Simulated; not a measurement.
Results of a calculation; reference values are marked as such.
All-electron atom: the hassium ion Hs4+ in [Rn] 5f14 6d4 (the NIST ground configuration). Code: a radial shooting solver on a logarithmic mesh with Libxc functionals. Model: Dirac Kohn-Sham, PBE, spin-unpolarised, spherical densities, finite nucleus; open shells fill j = l - 1/2 first; Fermi nuclear charge, rms radius 5.97 fm (estimated from 0.836 A^(1/3) + 0.57 fm).

Normalised radial functions P(r) = r R(r) (large component), r in bohr:

| r | 5d5/2 |
|---|---|
| 0.0005396 | 0.0000 |
| 0.0008446 | 0.0000 |
| 0.001322 | 0.0001 |
| 0.002069 | 0.0003 |
| 0.003265 | 0.0010 |
| 0.00511 | 0.0034 |
| 0.007997 | 0.0113 |
| 0.01252 | 0.0353 |
| 0.01975 | 0.1024 |
| 0.03091 | 0.2524 |
| 0.04838 | 0.4903 |
| 0.07573 | 0.6124 |
| 0.1195 | 0.1431 |
| 0.187 | -0.7372 |
| 0.2927 | -0.4604 |
| 0.4581 | 1.0741 |
| 0.7228 | 1.3136 |
| 1.131 | 0.4367 |
| 1.771 | 0.0434 |
| 2.771 | 0.0009 |
| 4.373 | 0.0000 |

5d5/2: eigenvalue -249.21 eV, 2 radial nodes at r = 0.129, 0.338 bohr, <r> = 0.649 bohr, 90 % of the charge inside 0.938 bohr.

Time and hardware: the calculation behind this needed 0.28 s on one thread (processor not recorded).
